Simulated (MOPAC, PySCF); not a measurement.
Isomers of CH5NSi2. All species are isolated molecules in the gas phase. One relaxed conformer stands for each flexible species; it need not be the lowest. Strings in code marks are SMILES.

Quantity: vertical ionisation energy (energy after one electron is removed minus that of the parent at the parent's geometry), in eV.

Level 1: B3LYP/6-31G* // B3LYP-D3(BJ)/def2-TZVP (PySCF)
Level 2: PBE/6-31G* // B3LYP-D3(BJ)/def2-TZVP (PySCF)
Level 3: minus the HOMO energy of HF/6-31G* // B3LYP-D3(BJ)/def2-TZVP (PySCF)
Level 4: minus the HOMO energy of PM7 // B3LYP-D3(BJ)/def2-TZVP (MOPAC)

```tsv
species	level 1	level 2	level 3	level 4
`N[SiH]=C=[SiH2]`	7.42	7.45	…	…
`[SiH2]=CN=[SiH2]` (Si–C–N–Si torsion 180°)	7.15	7.26	…	8.14
`C1=[SiH][SiH2]N1`	7.48	7.50	7.28	8.13
```

Q: Some entries are withheld; supply them.

A: 
- `N[SiH]=C=[SiH2]`, level 3: 7.89
- `N[SiH]=C=[SiH2]`, level 4: 8.61
- `[SiH2]=CN=[SiH2]` (Si–C–N–Si torsion 180°), level 3: 6.55
